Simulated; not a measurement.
Basis sets compared for [SnMe3]- (C₃H₉Sn⁻). The state is a singlet with charge -1. Geometry PBE0-D4/def2-SVPD. The program on 4 threads of Arm Neoverse V1 on a shared host; times are rough, and most runs start from earlier orbitals.

Cartesian coordinates in Å:
```
Sn 0.676 0.932 0.592
C 1.412 -0.153 -1.242
H 1.642 0.548 -2.062
H 0.641 -0.859 -1.598
H 2.327 -0.727 -1.020
C -1.373 1.258 -0.286
H -1.754 0.316 -0.719
H -1.348 2.018 -1.085
H -2.089 1.597 0.482
C 0.052 -0.982 1.605
H -0.643 -0.779 2.437
H 0.920 -1.526 2.013
H -0.461 -1.642 0.883
```

In the def2 sets Sn takes a core potential; there is no spin–orbit coupling. At PBE-D4/def2-SVPD, PBE-D4/def2-TZVPD the highest occupied level of the charge -1 singlet lies above zero (up to 0.57 eV). By energy differences its removal costs 1.98 eV (vertical, to the charge 0 doublet, at PBE0-D4/def2-TZVPD).

| level | functions | energy (Eh) | HOMO (eV) | LUMO (eV) | wall time |
| --- | --- | --- | --- | --- | --- |
| PBE-D4/def2-SVPD | 164 | -333.7944 | 0.57 | 3.73 | 1.6 s |
| PBE0-D4/def2-SVPD | 164 | -333.8271 | -0.23 | 4.33 | 2.1 s |

Estimate the rows for PBE-D4/def2-TZVPD (with forces), PBE0-D4/def2-TZVPD.


```json
{"level": "PBE-D4/def2-TZVPD (with forces)", "functions": "248", "energy (Eh)": "-333.9326", "HOMO (eV)": "0.47", "LUMO (eV)": "3.21", "wall time": "2.9 s"}
{"level": "PBE0-D4/def2-TZVPD", "functions": "248", "energy (Eh)": "-333.9618", "HOMO (eV)": "-0.32", "LUMO (eV)": "3.70", "wall time": "3.5 s"}
```
